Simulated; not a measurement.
The gradient vanishes at this geometry of Si(Vi)(OMe)3 (point group C1).

```xyz
21

C     -0.5819    -2.7222    -0.1197
C     -0.6311    -1.6386    -0.9230
Si    -0.0479     0.0460    -0.3811
O     -1.0002     1.1622    -1.1659
C     -0.7280     2.5528    -1.2266
O      1.5308     0.3800    -0.8076
C      2.6737    -0.2127    -0.2223
O     -0.0871     0.1830     1.2908
C     -1.2631     0.1727     2.0777
H     -0.2241    -2.6528     0.9228
H     -0.8937    -3.7253    -0.4604
H     -0.9995    -1.7644    -1.9580
H     -1.3648     3.0033    -2.0159
H     -0.9616     3.0616    -0.2639
H      0.3371     2.7544    -1.4741
H      2.7182    -0.0321     0.8749
H      3.5796     0.2294    -0.6866
H      2.7057    -1.3140    -0.3920
H     -1.9773     0.9710     1.7735
H     -0.9836     0.3471     3.1375
H     -1.8011    -0.8014     2.0200
```
Charge 0, spin multiplicity 1.

Question: Minimum or saddle, according to PBE/def2-SVP, restricted?

Answer: Minimum. Vibrational wavenumbers (cm⁻¹): 46, 52, 62, 65, 76, 98, 102, 104, 137, 151, 201, 225 (the lowest ones).
